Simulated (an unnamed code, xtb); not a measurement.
One start relaxed at several levels (xtb for GFN2-xTB, else the unnamed code in def2-TZVP with def2 ECPs; the unnamed code runs unrestricted): [WF5(OH)]+, reference geometry (rough parent molecule geometry).

```xyz
8

W     -0.2698    -0.0854     0.1168
F     -1.8813    -0.6103     0.8295
F     -0.9929     1.6213    -0.0488
F     -0.9489    -0.5265    -1.5593
F      0.2756     0.3141     1.8514
F      0.3224    -1.8357     0.3430
O      1.3204     0.4342    -0.5825
H      2.1745     0.6883    -0.9502
```
Charge +1, spin multiplicity 2.

The start has about C4v symmetry, which a relaxation tends to keep; saddle points are then followed down their imaginary modes, and whether a run stops on one can hang on numerical noise. Bonds are judged by distance (1.2 times the sum of covalent radii, 1.32 for bridging hydrogen, 1.5 where pieces are held stiffly; atoms across a flat four-ring of two O, N, S or halogen bridges, and doubly bridged s-block atoms, are not joined).

The multiplicity alone is fixed; the levels may sit in different spatial states.

| level | first stationary point | lowering from it (kcal/mol) | final structure | point group | F–W bonds (Å) | O–W bonds (Å) | O–H bonds (Å) | lowest mode (cm⁻¹) | rough cost (core-s, shared machine) |
|---|---|---|---|---|---|---|---|---|---|
| GFN2-xTB | probably a shallow saddle point (42i cm⁻¹; another run reaches a lower structure with the same bonds) | 0.0 | same bonds, octahedral, trans F/F, F/F, F/O | C2v | 1.837 to 1.849 | 1.902 | 0.983 | 55 | - |
| PBE | minimum | 0.0 | same bonds, six-coordinate with largest angles of 180° and 168°, trans F/F, F/F, F/O | Cs | 1.802 to 1.838 | 2.217 | 0.997 | 102 | 900 |
| PBE0 | minimum | 0.0 | … | Cs | … | … | … | … | 1000 |

**Question.** Estimate the withheld PBE0 entries.

**Answer.** 
- PBE0, final structure: same bonds, six-coordinate with largest angles of 180° and 165°, trans F/F, F/F, F/O
- PBE0, F–W bonds (Å): 1.777 to 1.814
- PBE0, O–W bonds (Å): 2.234
- PBE0, O–H bonds (Å): 0.985
- PBE0, lowest mode (cm⁻¹): 111

Spin–orbit coupling is left out, which matters for heavy atoms. The multiplicity was held at 2; other spin states were not compared, and one may lie lower.
GFN2-xTB: This xTB method has no spin polarisation; the multiplicity only sets the occupations.
PBE, PBE0: At the end point <S²> = 0.75.
